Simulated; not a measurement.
Ideal-gas functions of `C=C[SiH](F)Br` at 500 K and 1 bar, from a frequency run at PBE0-D4/def2-TZVP.

Molar mass 155.04 g/mol, point group C1 (symmetry number 1), electronic degeneracy 1, moments of inertia 127.383, 356.671, 453.585 u Å². Harmonic wavenumbers (cm⁻¹, unscaled): 69, 157, 200, 215, 324, 452, 549, 731, 799, 819, 910, 1016, 1020, 1041, 1289, 1444, 1669, 2262, 3134, 3162, 3219.

Use S(trans) = R[1.5 ln M + 2.5 ln T − 1.1517]; rotational temperatures θ = 24.2544 K / I; S(rot) = R[ln(√π/σ · √(T³/θAθBθC)) + 1.5]; for each mode x = 1.438777 ν̃/T, S = R[x/(eˣ − 1) − ln(1 − e⁻ˣ)] and H = RT x/(eˣ − 1); 1 cm⁻¹ = 0.0119627 kJ/mol; R = 8.31446 J/(mol·K).

Question: By hand: the entropy, in J/(mol·K).

Answer: Translation 182.5. Rotation: θ = 0.1904, 0.068, 0.0535 K, giving 125.0. Vibration, mode by mode: 21.77, 14.99, 13.02, 12.44, 9.19, 6.69, 5.33, 3.51, 3.01, 2.88, 2.34, 1.84, 1.82, 1.74, 0.98, 0.68, 0.40, 0.09, 0.01, 0.01, 0.01, in all 102.8. Electronic 0.0. Sum 410.3 J/(mol·K).

Question: By hand: H − E and G − E in kJ/mol, counted from the electronic energy.

Answer: Zero-point energy ½ × 24481 × 0.0119627 = 146.4; thermal vibration 26.4; translation, rotation and pV give 4 RT = 16.6. H − E = 189.4 kJ/mol, and G − E = 189.4 − 500 × 410.3/1000 = -15.8 kJ/mol.

Vibration gives 25 % of the entropy, 21.8 J/(mol·K) of it from the mode under 150 cm⁻¹: soft modes count most, and the harmonic formula is weakest for them. The sum counts one conformer and one mirror image; others add a mixing term.

Wall times of runs on this molecule (9 atoms): PBE0-D4/def2-TZVP relaxation, 21 s; PBE0-D4/def2-TZVP vibrational analysis, 88 s. They ran on one NVIDIA H100 GPU, with 2 threads of AMD EPYC 7R13. The hosts and some GPUs were shared with other jobs. The program was a development build.
